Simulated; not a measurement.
Ionisation ladder of polonium, from Po XLV to Po LXVI. Each ion is in the ground configuration listed by NIST, and IE = E(next ion) - E(this ion). Method: scalar-relativistic Kohn-Sham, PBE, spin-unpolarised, spherical densities, point nucleus; computed with a radial shooting solver on a logarithmic mesh with Libxc functionals.

species        configuration  E (hartree)  IE, Delta-SCF (eV)  -e(HOMO) (eV)  HOMO  <r> HOMO (bohr)  IE, NIST (eV)       kind  error (eV)
Po XLV              [Kr] 4d4  -20911.3009              2262.8         2231.5    4d            0.352           2281     theory       -18.2
Po XLVI             [Kr] 4d3  -20828.1432              2328.6         2297.0    4d            0.349           2345     theory       -16.4
Po XLVII            [Kr] 4d2  -20742.5702              2394.8         2362.9    4d            0.347           2414     theory       -19.2
Po XLVIII           [Kr] 4d1  -20654.5626              2461.6         2429.5    4d            0.345           2480     theory       -18.4
Po XLIX                 [Kr]  -20564.1017              2795.9         2764.5    4p            0.346           2740     theory       +55.9
Po L       [Ar] 3d10 4s2 4p5  -20461.3541              2862.7         2831.1    4p            0.345           2803     theory       +59.7
Po LI      [Ar] 3d10 4s2 4p4  -20356.1535              2929.6         2898.0    4p            0.343           2873     theory       +56.6
Po LII     [Ar] 3d10 4s2 4p3  -20248.4914              2996.8         2965.0    4p            0.341           2938     theory       +58.8
Po LIII    [Ar] 3d10 4s2 4p2  -20138.3612              3064.1         3032.3    4p            0.340           3194     theory      -129.9
Po LIV     [Ar] 3d10 4s2 4p1  -20025.7582              3131.5         3099.6    4p            0.338           3268     theory      -136.5
Po LV          [Ar] 3d10 4s2  -19910.6791              3470.4         3437.1    4s            0.326           3450     theory       +20.4
Po LVI         [Ar] 3d10 4s1  -19783.1432              3540.9         3507.1    4s            0.325           3524  semi-emp.       +16.7
Po LVII            [Ar] 3d10  -19653.0188              5839.6         5766.7    3d            0.150           5785     theory       +54.6
Po LVIII            [Ar] 3d9  -19438.4166              5993.4         5919.7    3d            0.149           5930     theory       +63.4
Po LIX              [Ar] 3d8  -19218.1642              6148.6         6074.2    3d            0.148           6084     theory       +64.6
Po LX               [Ar] 3d7  -18992.2076              6305.3         6230.2    3d            0.147           6248     theory       +57.3
Po LXI              [Ar] 3d6  -18760.4935              6463.4         6387.5    3d            0.146           6405     theory       +58.4
Po LXII             [Ar] 3d5  -18522.9695              6622.9         6546.4    3d            0.145           6557     theory       +65.9
Po LXIII            [Ar] 3d4  -18279.5842              6783.7         6706.5    3d            0.144           6856     theory       -72.3
Po LXIV             [Ar] 3d3  -18030.2872              6945.9         6868.1    3d            0.143           7015     theory       -69.1
Po LXV              [Ar] 3d2  -17775.0297              7109.4         7030.9    3d            0.142           7191     theory       -81.6
Po LXVI             [Ar] 3d1  -17513.7642              7274.1         7195.0    3d            0.141           7350     theory       -75.9

Reference values: NIST Atomic Spectra Database (exp. = measured, semi-emp. = semi-empirical, theory = theoretical value adopted there). Errors are taken from the NIST values before rounding. The ionisation energy per charge of the ion left behind rises most, in proportion, at Po LVII ([Ar] 3d10), from 63.230 to 102.45 eV. Spin polarisation and multiplet splitting are left out, so open shells lie too high by an amount that depends on their filling. Spin-orbit splitting is averaged out at the scalar-relativistic level.

Beside tabulated values, note that spin-unpolarised runs miss the spin-polarisation part of the exchange energy of open shells, and scalar-relativistic runs lack spin-orbit coupling.

Time and hardware: 23 timed runs behind this needed 0.06 to 0.1 s of wall time each (median 0.08 s), on one thread (processor not recorded).
